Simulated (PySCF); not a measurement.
Several molecules and their computed UV-vis stick spectra, shuffled. Computed with TDDFT CAM-B3LYP/def2-SVPD, vertical, gas phase, core orbitals frozen in the response (PySCF 2.14.0, density-fitted response routines). Geometries: GFN2-xTB; one conformer of each isolated species. Triplets are in the Tamm–Dancoff approximation.

A. `CCC1=CC(Cl)=CC1` (C7H9Cl)
B. `F[C@H]1[C@@H](F)[SiH2]CC1` (C4H8F2Si)
C. `CCC1=CN=NN=C1` (C5H7N3)
D. `FCl` (ClF)
E. `FC(F)[C@@H]1CC[SiH2]1` (C4H8F2Si)

Lowest singlet levels (six at most, fewer where fewer were computed) with oscillator strengths:

1. 7.23 eV (f 0.021); 7.45 eV (f 0.082); 7.65 eV (f 0.024); 7.85 eV (f 0.006); 8.16 eV (f 0.013); 8.35 eV (f 0.016); T1 6.52 eV
2. 3.72 eV (f 0.006); 3.91 eV (f 0.000); 4.42 eV (f 0.000); 4.51 eV (f 0.005); 5.98 eV (f 0.010); 6.57 eV (f 0.132); T1 2.74 eV
3. 3.65 eV (f 0.000 summed over 2 states); 7.49 eV (f 0.005 summed over 2 states); 9.37 eV (f 0.154 summed over 2 states); 10.66 eV (f 0.025 summed over 2 states); T1 2.58 eV
4. 4.97 eV (f 0.101); 6.12 eV (f 0.001); 6.46 eV (f 0.001); 6.64 eV (f 0.050); 6.87 eV (f 0.029); 7.06 eV (f 0.013); T1 3.04 eV
5. 7.36 eV (f 0.022); 7.59 eV (f 0.005); 7.95 eV (f 0.085); 8.28 eV (f 0.055); 8.46 eV (f 0.013); 8.50 eV (f 0.010); T1 6.79 eV

Question: Match each spectrum to its molecule.

Answer: 1 = E, 2 = C, 3 = D, 4 = A, 5 = B.
- A: S1 at 4.97 eV, HOMO→LUMO (98%); Löwdin shares by element: HOMO carbon 76% or more (atoms not listed hold the other 24%); LUMO carbon 66% or more (atoms not listed hold the other 34%); HOMO -7.56 and LUMO 0.37 eV.
- B: S1 at 7.36 eV, HOMO→LUMO+1 (70%), HOMO→LUMO+2 (15%); Löwdin shares by element: HOMO carbon 38% or more, fluorine 20% or more, silicon 19% (atoms not listed hold the other 23%); LUMO silicon 23%, carbon 20% or more, hydrogen 9% or more (atoms not listed hold the other 48%); HOMO -9.52 and LUMO 1.02 eV.
- C: S1 at 3.72 eV, HOMO→LUMO (97%); Löwdin shares by element: HOMO nitrogen 86%, carbon 5% or more; LUMO nitrogen 50%, carbon 22% or more (atoms not listed hold the other 28%); HOMO -8.40 and LUMO -0.56 eV; point group Cs, 2 of its 6 listed states under f = 0.0005.
- D: S1 at 3.65 eV, HOMO-1/HOMO→LUMO (≥96%); Löwdin shares by element: HOMO (one of a set within 0.03 eV) chlorine 77%, fluorine 23%; LUMO chlorine 67%, fluorine 33%; HOMO -11.27 and LUMO -2.64 eV; point group C∞v, 2 of its 8 listed states under f = 0.0005.
- E: S1 at 7.23 eV, HOMO-1→LUMO (86%); Löwdin shares by element: HOMO carbon 52% or more, silicon 21%, fluorine 6% or more (atoms not listed hold the other 21%); LUMO silicon 35%, hydrogen 21% or more, carbon 13% or more (atoms not listed hold the other 31%); HOMO -9.70 and LUMO 0.80 eV.
C and D have S1 within 0.07 eV of each other; their strongest listed levels stand at 6.57 eV (f 0.132) and 9.37 eV (f 0.154).
B and E have S1 within 0.13 eV of each other; their strongest listed levels stand at 7.95 eV (f 0.085) and 7.45 eV (f 0.082).

A slash joins orbitals within 0.01 eV of each other, whose weights are summed (≥ marks a lower bound).

Time and hardware: 5 timed runs behind this (TDDFT CAM-B3LYP/def2-SVPD; inputs of 2 to 17 atoms) needed 1.2 to 97 s of wall time each (median 91 s), on one thread of Arm Neoverse N1 (where recorded). Some hosts were shared, so the times are rough.
